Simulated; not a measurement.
Reactions of B2H8N2Si (`BNBN[SiH3]`).

Computed with an electronic-structure code on PBE0-D4/def2-TZVP structures; ΔE is electronic, products minus reactants. CCSD(T)/CBS adds triple-zeta CCSD(T) − MP2 to the extrapolated MP2 energy (def2 sets, frozen cores). This one scheme is used for every species, atoms too. DFT in def2-TZVPP. No spin–orbit coupling; open shells (•) take unrestricted orbitals. Spin–orbit coupling would lower the free atoms: a little for B, Si. Elements past krypton have def2 core potentials. For Se, Sn outer-core shells are correlated without core-valence functions, so the limit isn't a true one: a few kJ/mol of doubt a bond, and 10 to 20 or more in all where bonds break to atoms. Scalar relativity is left out up to krypton. One conformer a species, not always the lowest.

| reaction | r2SCAN-D4 (kJ/mol) | CCSD/CBS(def2) (kJ/mol) | MP2/CBS(def2) (kJ/mol) | HF/CBS(def2) (kJ/mol) |
| --- | --- | --- | --- | --- |
| `BNBN[SiH3]` → 2 B• + 8 H• + 2 N• + Si• | 4718 | 4646 | 4748 | 3542 |
| `BNBN[SiH3]` + CH₃NH₂ → `BNBNC` + `N[SiH3]` | -6 | -5 | -6 | -4 |
| `BNBN[SiH3]` + H–F → `FBN[SiH3]` + `BN` | -76 | -67 | -61 | -91 |
| `BNBN[SiH3]` + H₂Se → `[SiH3]NB[SeH]` + `BN` | 2 | 5 | -1 | 12 |
| `BNBN[SiH3]` + H₂O → `OBN[SiH3]` + `BN` | -58 | -51 | -48 | -66 |
| `BNBN[SiH3]` + `Cl[SiH2][SeH]` → `[SiH3]NB[SeH]` + `BN[SiH2]Cl` | 14 | 12 | 10 | 9 |
| `BNBN[SiH3]` + `[SiH3][SiH2]Cl` → `[SiH3]BN[SiH3]` + `BN[SiH2]Cl` | 44 | 39 | 37 | 38 |
| `BNBN[SiH3]` + CH₄ → `CBN[SiH3]` + `BN` | 74 | 74 | 76 | 77 |
| `BNBN[SiH3]` + H₂S → `[SiH3]NBS` + `BN` | -6 | 2 | -3 | 4 |
| `BNBN[SiH3]` + `[SnH4]` → `BNB` + `[SiH3][NH][SnH3]` | 114 | 97 | 94 | 92 |

Q: Give the CCSD(T)/CBS values in the same order. (An estimate is asked.)

A: Computed: 4701, -5, -64, 3, -49, 12, 39, 75, 0, 98 kJ/mol.

Largest T1 diagnostic: 0.014, for B•.

Wall times of runs on species here (2 to 13 atoms): PBE0-D4/def2-TZVPP single point (22 runs), 0.15 to 4.9 s each; r2SCAN-D4/def2-TZVPP single point (22 runs), 0.45 to 8 s each; PBE0-D4/def2-TZVP relaxation (22 runs), 0.6 s to 1.9 min each; PBE0-D4/def2-TZVP vibrational analysis (19 runs), 0.8 s to 3.2 min each; CCSD(T)/def2-TZVPP single point (22 runs), 0.25 s to 7.4 min each. They ran on 2 to 4 threads of various AMD EPYC, Arm Neoverse and Intel Xeon processors (where recorded). Some hosts were shared, so the times are rough. The program was a development build.
